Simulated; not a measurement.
**Redistribution: C3H6FI + C2H5I → C3H6I2 + C2H5F**

Species: C3H6FI `CC(I)CF`, singlet; C2H5I (iodoethane) `CCI`, singlet; C3H6I2 (1,2-diiodopropane) `CC(I)CI`, singlet; C2H5F `CCF`, singlet. The partners trade F for I; both sit on C, so the bond types are kept.

Shapes, held fixed at every level: PBE0-D4/def2-TZVP. Flexible molecules stand in one conformer, not always the lowest. Programs: an electronic-structure code. Electronic energies: no zero-point or thermal term.

**Question.** Estimate ΔE of this reaction.

**Answer.** The highest level, CCSD(T)/def2-TZVPP, gives ΔE = -11.0 kJ/mol; the levels span -12.8 to -4.4. The column of differences is taken from that level and isn't an error. No measured value is set beside it here. For atoms past krypton def2 sets carry core potentials with scalar relativity. Outer-core shells of I are correlated, in sets that cover them unevenly.

| level | kind | ΔE (kJ/mol) | less CCSD(T)/def2-TZVPP |
| --- | --- | --- | --- |
| HF/def2-TZVPP | Hartree–Fock | -4.4 | +6.6 |
| PBE-D4/def2-TZVPP | GGA | -12.8 | -1.8 |
| B3LYP-D4/def2-TZVPP | global hybrid | -12.5 | -1.5 |
| PBE0-D4/def2-TZVPP | global hybrid | -11.4 | -0.4 |
| wB97M-V/def2-TZVPP | range-separated hybrid | -8.5 | +2.5 |
| wB97X-V/def2-TZVPP | range-separated hybrid | -7.5 | +3.5 |
| CCSD(T)/def2-TZVPP | coupled cluster or CI | -11.0 | 0.0 |

Timing: 27 timed runs behind this (inputs of 8 to 11 atoms) took 1.4 s to 5.7 min of wall time each (median 6 s), on 2 to 4 threads of AMD EPYC 7R13 or Arm Neoverse V2 (where recorded), plus one NVIDIA H100 GPU for 7 of the runs. Some hosts and some GPUs were shared, so the times are rough. The program was a development build.
